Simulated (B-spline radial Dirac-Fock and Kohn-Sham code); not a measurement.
# 3d5/2 emission of Md⁺

System: mendelevium as Md⁺, configuration 1s2 2s2 2p6 3s2 3p6 3d10 4s2 4p6 4d10 4f14 5s2 5p6 5d10 5f13 6s2 6p6 7s1.

These are calculated numbers from a radial finite-basis atomic code; the model is independent-particle rates on relativistic LDA orbitals of the hole state (multipoles up to L = 3, Coulomb Auger matrix elements, transition energies from Dirac-Fock).

| line | multipole | energy (eV) | width (meV) | share (%) |
| --- | --- | --- | --- | --- |
| Mζ1 | E1 | 3190.2 | 7.70 | 2.47 |
| Mα2 | E1 | – | 13.3 | 4.27 |
| Mα1 | E1 | – | 261 | 83.6 |
| M5-O3 | E1 | 4331.2 | 1.91 | 0.613 |
| M5-P3 | E1 | 4596.7 | 0.274 | 0.0879 |
| M5-O6 | E1 | 4613.0 | 1.37 | 0.439 |
| M5-O7 | E1 | 4615.4 | 26.4 | 8.46 |

The listed lines hold 100.0 % of the radiative rate. A dash stands for an energy that rests on an unreliable hole state. The radiative width is 0.312 eV in the length form and 0.313 eV in the velocity form; the two differ because the transition energies are not eigenvalue differences of the potential that gave the orbitals.
